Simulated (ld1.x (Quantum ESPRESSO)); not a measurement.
# H: ultrasoft pseudisation with PBEsol, scalar-relativistic reference atom.

ld1.x (Quantum ESPRESSO) 7.5 was run on this input:

```
&input
   title='H', zed=1., rel=1, dft='PBESOL', iswitch=3,
   config='1s1 2p-2',
   nld=2, rlderiv=1.50, eminld=-2.0, emaxld=5.0, deld=0.02
 /
 &inputp
   pseudotype=3, tm=.true., lloc=-1, rcloc=1.05,
   nlcc=.false.,
   which_augfun='PSQ', rmatch_augfun_nc=.true.,
   file_pseudopw='H.UPF', file_wfcaegen='ae.wfc', file_wfcncgen='nc.wfc', file_beta='beta', file_chi='chi', file_wfcusgen='us.wfc'
 /
3
1S  1  0   1.00   0.00  1.10  1.35  0.0
1S  1  0   0.00   0.75  1.10  1.35  0.0
2P  2  1  -2.00  -0.20  0.85  1.05  0.0
 &test
   configts(1)='1s1'
 /
```

Command:

```bash
ld1.x < H.in > H.out
```

Resulting log (shortened: banner, matrices, multipoles, cross overlaps and the repeated all-electron block are left out):

```
Program LD1 v.7.5

     !!!!!!!!!!!!!!!!!!! WARNING !!!!!!!!!!!!!!!!!!!!!!!
     Message from routine ld1_readin:
     US requires at least two energies per channel 2P
     !!!!!!!!!!!!!!!!!!!!!!!!!!!!!!!!!!!!!!!!!!!!!!!!!!!
     --------------------------- All-electron run ----------------------------

     H
     scalar relativistic calculation

     atomic number is  1.00
     dft =PBESOL   lsd =0 sic =0 latt =0  beta=0.20 tr2=1.0E-14
     Exchange-correlation= PBESOL
                           (   1   4  10   8   0   0   0)
     mesh = 929 r(mesh) =  99.48432 a.u. xmin = -7.00 dx = 0.01250
     1 Ry =  13.60569312 eV, c = 137.03599908

     n l     nl                  e(Ry)          e(Ha)          e(eV)
     1 0     1S 1( 1.00)        -0.4654        -0.2327        -6.3320

     final scf error:  8.6E-15 reached in  12 iterations

     Etot =      -0.900064 Ry,      -0.450032 Ha,     -12.246000 eV

     Ekin =       0.871458 Ry,       0.435729 Ha,      11.856796 eV
     Encl =      -1.865461 Ry,      -0.932731 Ha,     -25.380892 eV
     Eh   =       0.573310 Ry,       0.286655 Ha,       7.800273 eV
     Exc  =      -0.479371 Ry,      -0.239686 Ha,      -6.522177 eV

     normalization and overlap integrals

     s(1S/1S) =  1.000000  <r> =   1.6518  <r2> =    3.7265  r(max) =   1.0513

     ------------------------ End of All-electron run ------------------------

     --------------------- Generating US pseudopotential ---------------------

      Generating local potential from pseudized AE potential:
      Matching radius rcloc =   1.0500

      Local pseudo, rcloc= 1.051 Estimated cut-off energy=    20.75 Ry
      Wfc-us  1S rcutus= 1.350  Estimated cut-off energy=    24.96 Ry
      Wfc-us  1S rcutus= 1.350  Estimated cut-off energy=    30.12 Ry
      Wfc-us  2P rcutus= 1.051  Estimated cut-off energy=    61.51 Ry

     Q pseudized with Bessel functions
     Expected ecutrho=     359.7802 due to l1=  1   l2=  1

     ------------------- End of pseudopotential generation -------------------

     Computing logarithmic derivative in   1.50121
     Computing logarithmic derivative in   1.50121
     Computing the partial wave expansion
     R is outside the sphere for l=    0 j= 0.00
     R is outside the sphere for l=    0 j= 0.00
     R is outside the sphere for l=    1 j= 0.00

     ---------------------- Testing the pseudopotential ----------------------

     H
     scalar relativistic calculation

     atomic number is  1.00   valence charge is  1.00
     dft =PBESOL   lsd =0 sic =0 latt =0  beta=0.20 tr2=1.0E-14
     mesh = 929 r(mesh) =  99.48432 xmin = -7.00 dx = 0.01250

     n l     nl             e AE (Ry)        e PS (Ry)    De AE-PS (Ry)
     1 0     1S   1( 1.00)       -0.46539       -0.46539        0.00000

     eps = 5.4E-16  iter =  3

     Etot =      -0.900064 Ry,      -0.450032 Ha,     -12.246000 eV
     Etotps =    -0.899476 Ry,      -0.449738 Ha,     -12.237989 eV

     Ekin =       0.750781 Ry,       0.375391 Ha,      10.214897 eV
     Encl =      -1.646147 Ry,      -0.823074 Ha,     -22.396971 eV
     Ehrt =       0.572805 Ry,       0.286403 Ha,       7.793409 eV
     Ecxc =      -0.478730 Ry,      -0.239365 Ha,      -6.513459 eV
     Epseu=      -0.098184 Ry,      -0.049092 Ha,      -1.335865 eV

     ---------------------- End of pseudopotential test ----------------------
```

Generation and configuration tests took about 0.3 s on one core of a shared server CPU.
